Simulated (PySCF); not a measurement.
Isomers of C4H10O3S, mass 138.035 u with the commonest isotopes. The calculation used PBE0/pcSseg-1 in PySCF (dipole) on a GFN2-xTB geometry, gas phase. One conformer each, none proved a minimum here; rigid rotors.

Question: Order these by rotational constant B, smallest first.
A. `[CH3:1][C:2]([CH3:3])([CH3:4])[S:5](=[O:6])(=[O:7])[OH:8]` with C2–S5–O8–H 124°
B. `[CH3:1][CH2:2][CH2:3][O:4][S:5]([CH3:6])(=[O:7])=[O:8]` with C1–C2–C3–O4 -58°, C2–C3–O4–S5 -64°, C3–O4–S5–C6 -149° (propyl methanesulfonate)
C. `[CH3:1][CH:2]([CH3:3])[CH2:4][S:5](=[O:6])(=[O:7])[OH:8]` with C1–C2–C4–S5 75°, C2–C4–S5–O6 -46°, C4–S5–O8–H -152°

Answer: B (1244 MHz), C (1331 MHz), A (1610 MHz).

Question: Order these by out-of-plane moment Σ m c² = (Ia + Ib − Ic)/2, smallest first.
A. `[CH3:1][C:2]([CH3:3])([CH3:4])[S:5](=[O:6])(=[O:7])[OH:8]` with C2–S5–O8–H 124°
B. `[CH3:1][CH:2]([CH3:3])[CH2:4][S:5](=[O:6])(=[O:7])[OH:8]` with C1–C2–C4–S5 75°, C2–C4–S5–O6 -46°, C4–S5–O8–H -152°
C. `[CH3:1][CH2:2][CH2:3][O:4][S:5]([CH3:6])(=[O:7])=[O:8]` with C1–C2–C3–O4 -58°, C2–C3–O4–S5 -64°, C3–O4–S5–C6 -149° (propyl methanesulfonate)

Answer: C (67.47 u·Å²), B (69.52 u·Å²), A (104.03 u·Å²).

Question: Order these by rotational constant A, smallest first.
A. `[CH3:1][CH:2]([CH3:3])[CH2:4][S:5](=[O:6])(=[O:7])[OH:8]` with C1–C2–C4–S5 75°, C2–C4–S5–O6 -46°, C4–S5–O8–H -152°
B. `[CH3:1][C:2]([CH3:3])([CH3:4])[S:5](=[O:6])(=[O:7])[OH:8]` with C2–S5–O8–H 124°
C. `[CH3:1][CH2:2][CH2:3][O:4][S:5]([CH3:6])(=[O:7])=[O:8]` with C1–C2–C3–O4 -58°, C2–C3–O4–S5 -64°, C3–O4–S5–C6 -149° (propyl methanesulfonate)

Answer: B (2380 MHz), A (2931 MHz), C (3191 MHz).

| SMILES | point group | Ia (u·Å²) | Ib (u·Å²) | Ic (u·Å²) | κ | μa (D) | μb (D) | μc (D) |
| --- | --- | --- | --- | --- | --- | --- | --- | --- |
| CC(C)CS(=O)(=O)O | C1 | 172.45 | 379.69 | 413.11 | -0.87 | 0.88 | 0.81 | 2.63 |
| CC(C)(C)S(=O)(=O)O | – | 212.36 | 313.98 | 318.28 | -0.95 | 2.98 | 2.35 | 0.05 |
| CCCOS(C)(=O)=O | C1 | 158.39 | 406.16 | 429.59 | -0.93 | 0.32 | 1.77 | 2.36 |

Time and hardware: 3 timed runs behind this (PBE0/pcSseg-1 NMR shielding; inputs of 18 atoms) took 28 to 32 s of wall time each, on one thread (processor not recorded).
